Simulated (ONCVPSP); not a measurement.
## Pseudopotential generation for dysprosium: ONCV, LDA (Perdew-Zunger), scalar-relativistic.

Dy (Z = 66), optimised norm-conserving Vanderbilt (ONCV), made with ONCVPSP 4.0.1 (LDA (Perdew-Zunger), scalar-relativistic). Core [Kr] 4d10, reference 4f10 5s2 5p6 6s2. Waves: 5s+6s: rc 2.50 bohr, ncon 4, nbas 9, qcut 6.3 1/bohr, 2 projectors; 5p: rc 2.30 bohr, ncon 4, nbas 8, qcut 5.3 1/bohr, 2 projectors, debl 1.1 Ha; d scattering state at 0.29 Ha: rc 2.15 bohr, ncon 5, nbas 8, qcut 5.3 1/bohr, 2 projectors, debl 2.1 Ha; 4f: rc 0.80 bohr, ncon 4, nbas 8, qcut 25.9 1/bohr, 1 projector. Local part: polynomial inside 0.70 bohr (lpopt 5, dvloc0 0 Ha). Core correction: Teter function, fcfact 4.5, rcfact 1.25.

All-electron outer shells of the reference configuration (LDA (Perdew-Zunger), scalar-relativistic, ld1.x):

```
shell  level (eV)  outermost node (bohr)  outermost maximum (bohr)
   5s      -49.06                   0.63                      1.16
   5p      -25.47                   0.67                      1.33
   6s       -3.90                   1.57                      3.40
   4f       -3.32                      –                      0.54
```

Question: Does this generation succeed?

Answer: No. ONCVPSP 4.0.1 stopped with "sratom123: lschfb convergence ERROR n,l,iter= 4 3 4": the all-electron bound-state solver failed for one shell.

Timing: the ONCVPSP run behind this lasted 0.05 s of wall time on one thread (processor not recorded).
